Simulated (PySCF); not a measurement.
**Assignment exercise: C8H9NSi**

Bonds (- single, = double, # triple, : aromatic): C1#C2, C2-C3, C3=C4, C3-C5, C5=C6, C5-Si7, Si7-C8, C8-C9, C9#N10. C1 carries H11; C4 carries H12, H13; C6 carries H14, H15; Si7 carries H16, H17; C8 carries H18, H19. H12 is cis to C2; H14 is cis to C3; H13 is trans to C2; H15 is trans to C3.

PySCF 2.14.0 with density-fitted response routines calculation with geometry from GFN2-xTB and shieldings: GIAO PBE0/pcSseg-1; gas phase, rapidly exchanging positions averaged, relativity neglected, one computed conformer.

References, each an isolated molecule treated in the same way: $^{13}$C and $^{1}$H vs TMS.

(1) Assign these signals to the numbered atoms. $^{13}$C{$^{1}$H} NMR (computed): δ 146.2 (C), 141.2 (CH2), 138.8 (C), 134.4 (CH2), 121.2 (C), 90.9 (CH), 85.0 (C), -4.4 (CH2).

(2) Assign these signals to the numbered atoms. $^{1}$H NMR (300 MHz, computed): δ 6.99 (br s, 1H), 6.23 (br s, 1H), 5.79 (br s, 1H), 5.72 (br s, 1H), 4.79 (t, 2H), 2.85 (s, 1H), 1.74 (t, 2H).

## Answers

(1) 
| δ (ppm) | atoms | environment | reason |
| --- | --- | --- | --- |
| 146.2 | C5 | fully substituted alkene carbon | as expected for a trigonal carbon in a double bond |
| 141.2 | C6 | terminal =CH2 carbon | as expected for a trigonal carbon in a double bond |
| 138.8 | C3 | fully substituted alkene carbon | the olefinic region |
| 134.4 | C4 | terminal =CH2 carbon | as expected for a trigonal carbon in a double bond |
| 121.2 | C9 | nitrile carbon | this is the usual window of a C≡N carbon, which has no attached hydrogen |
| 90.9 | C1 | terminal alkyne carbon | the triple bond shields along its axis, which puts it between sp3 and sp2 carbons |
| 85.0 | C2 | alkyne carbon | the triple bond shields along its axis, which puts it between sp3 and sp2 carbons |
| -4.4 | C8 | sp3 CH2 bonded to Si, α to a nitrile | an electropositive neighbour leaves it electron-rich and shielded |

(2) 
6.99 → H14, hydrogen on a terminal =CH2 carbon: a vinylic proton, deshielded by the sp2 carbon and the C=C anisotropy
6.23 → H12, hydrogen on a terminal =CH2 carbon
5.79 → H13, hydrogen on a terminal =CH2 carbon
5.72 → H15, hydrogen on a terminal =CH2 carbon
4.79 → H16/H17, hydrogen on a silicon bonded to 2 C
2.85 → H11, hydrogen on a terminal alkyne carbon: it lies on the axis of the triple bond, in its shielding cone
1.74 → H18/H19, hydrogen on an sp3 CH2 bonded to Si, α to a nitrile

H13 and H15 lie closer than the usual error of such a calculation, so a measured spectrum could show them in the other order.

Shifts are as computed. Against solution values, carbons near 30 ppm lie about +3 ppm off and those near 130 ppm about +5 ppm. Of 1309 compounds with measured shifts, 239 miss one by over three times the rms of a fit or turn the order of signals round; such compounds aren't used in these exercises. No couplings were computed; multiplicities are counted from neighbouring protons, with m where these are inequivalent, close in shift, in a saturated or five-membered ring or joined by F or P, and br s for small geminal =CH2 splittings.

Run time: the PBE0/pcSseg-1 NMR shielding run behind this (19 atoms in its input) needed 81 s on one thread of Arm Neoverse N1, with a peak memory of 1 GiB. The host was shared with other jobs, which can slow a run.
